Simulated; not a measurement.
CH3F3Si (`C[Si](F)(F)F`) at its PBE0-D4/def2-TZVP geometry, where that method's forces vanish. Total charge 0; spin multiplicity 1.

```xyz
8

C     0.2442    0.4283   -0.8584
Si   -0.2066   -0.3625    0.7265
F     1.0110   -1.1449    1.3573
F    -0.6808    0.6981    1.7957
F    -1.3832   -1.4003    0.5489
H     1.0571    1.1423   -0.7120
H     0.5702   -0.3223   -1.5811
H    -0.6119    0.9613   -1.2769
```

(1) What forces (eV/Å) does ωB97M-V/def2-TZVPP give on these atoms in the Gaussian-basis code of the program? (Best estimate.)

Answers

(1) Computed: 
```
C1   0.011  0.018 -0.036
Si2  0.046  0.081 -0.163
F3   0.131 -0.078  0.057
F4  -0.047  0.116  0.103
F5  -0.121 -0.105 -0.028
H6  -0.062 -0.054 -0.015
H7  -0.024  0.060  0.052
H8   0.068 -0.039  0.029
```

Wall-clock times of runs on this molecule (8 atoms): PBE0-D4/def2-TZVPP single point, 1.9 s; PBE0-D4/def2-TZVP vibrational analysis, 71 s. They ran on 2 threads (processor not recorded). The program was a development build.
